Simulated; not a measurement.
Reactions of `C[SiH2][SiH2]Cl`.

Isolated molecules relaxed with PBE0-D4/def2-TZVP; ΔE leaves out vibrations. CBS: MP2 limit from def2 TZ/QZ plus the TZ coupled-cluster correction, frozen cores. Small cases extrapolate CCSD(T) itself. DFT in def2-TZVPP. No spin–orbit coupling; open shells (•) take unrestricted orbitals. Spin–orbit coupling would lower the free atoms: a little for C, Cl, Si. Elements past krypton have def2 core potentials. For Sn outer-core shells are correlated without core-valence functions, so the limit isn't a true one: a few kJ/mol of doubt a bond, and 10 to 20 or more in all where bonds break to atoms. Scalar relativity is left out up to krypton. One conformer a species, not always the lowest.

```csv
reaction,ωB97X-V (kJ/mol),CCSD(T)/CBS(def2) (kJ/mol)
`C[SiH2][SiH2]Cl` + `N[CH](F)[SnH3]` → `NC(F)[SiH2]Cl` + `C[SiH2][SnH3]`,-44,-45
`C[SiH2][SiH2]Cl` + H₂O → `O[SiH2][SiH2]Cl` + CH₄,-87,-83
`C[SiH2][SiH2]Cl` → C• + Cl• + 7 H• + 2 Si•,3599,3581
`C[SiH2][SiH2]Cl` + `FCS` → `C[SiH2]SCF` + `[SiH3]Cl`,-59,-61
`C[SiH2][SiH2]Cl` + `C[CH2][Zn][F]` → `C[SiH2][SiH](C)Cl` + `[CH3][Zn][F]`,-66,-68
`C[SiH2][SiH2]Cl` + `CCCC(O)CCC` → `C[SiH2][SiH](O)Cl` + `CCCCCCC`,-165,-172
`C[SiH2][SiH2]Cl` → `C[SiH2]Cl` + `[SiH2]`,238,227
`C[SiH2][SiH2]Cl` + H–F → `C[SiH2][SiH2]F` + HCl,-29,-24
`C[SiH2][SiH2]Cl` + `O=CBF` → `FB[SiH2]Cl` + `C[SiH2]C=O`,33,35
`C[SiH2][SiH2]Cl` + `OCSP` → `C[SiH2]SP` + `OC[SiH2]Cl`,-84,-88
```

Largest T1 diagnostic: 0.016, for `[CH3][Zn][F]`.

Extrapolated directly: `C[SiH2][SiH2]Cl` → C• + Cl• + 7 H• + 2 Si•.

Wall-clock times of runs on species here (2 to 24 atoms): PBE0-D4/def2-TZVPP single point (27 runs), 0.15 to 8.5 s each on 2 to 4 threads, plus one NVIDIA H100 GPU for 3 of the runs; PBE0-D4/def2-TZVP vibrational analysis (21 runs), 0.8 s to 7.8 min each on 2 to 4 threads. They ran on various AMD EPYC, Arm Neoverse and Intel Xeon processors (where recorded). Some hosts and some GPUs were shared with other jobs. The program was a development build.
